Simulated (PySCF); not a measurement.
Isomers of C8H8O. Theory: TDDFT PBE0/def2-SVPD, vertical, gas phase, core orbitals frozen in the response (PySCF). Geometries: GFN2-xTB; one conformer of each isolated species. Triplets are in the Tamm–Dancoff approximation.

Question: Rank by computed lowest singlet excitation energy, highest first.
A. `C#CC(C#C)[C@@H]1CCO1`
B. `C#CC#C[C@@H](C(C)=O)C`
C. `c1c(cc(ccc1)C)=O`
D. `COc1ccc2c(c1)C2`
E. `C=CC1=C[C@@H]2C=C[C@H]1O2`
F. `C#C/C=C(/C#C)OCC`

Answer: A (6.45 eV), D (4.91 eV), F (4.70 eV), B (4.37 eV), E (4.19 eV), C (3.51 eV).

| SMILES | S1 (eV) | T1 (eV) | LUMO (eV) | HOMO (eV) | gap (eV) | S1 mainly |
| --- | --- | --- | --- | --- | --- | --- |
| C#CC(C#C)[C@@H]1CCO1 | 6.45 | 5.35 | 0.44 | -7.37 | 7.81 | H→L (49%) |
| COc1ccc2c(c1)C2 | 4.91 | 3.91 | -0.35 | -6.24 | 5.89 | H→L (88%) |
| C#C/C=C(/C#C)OCC | 4.70 | 2.81 | -1.36 | -6.44 | 5.09 | H→L (93%) |
| C#CC#C[C@H](C)C(C)=O | 4.37 | 3.68 | -1.11 | -7.17 | 6.06 | H→L (62%) |
| C=CC1=C[C@@H]2C=C[C@H]1O2 | 4.19 | 2.53 | -1.30 | -6.23 | 4.93 | H→L (91%) |
| Cc1ccccc(=O)c1 | 3.51 | 2.41 | -2.32 | -6.90 | 4.58 | H-1→L (96%) |

H and L stand for HOMO and LUMO.

Mean S1 by what the SMILES shows (count): a double or triple bond but no aromatic ring 4.92 eV (4); an aromatic ring 4.21 eV (2).

Time and hardware: 6 timed runs behind this (TDDFT PBE0/def2-SVPD; inputs of 17 atoms) took 33 to 93 s of wall time each (median 54 s), on one thread of various AMD EPYC and Arm Neoverse processors (where recorded). Some hosts were shared with other jobs, which can slow a run.
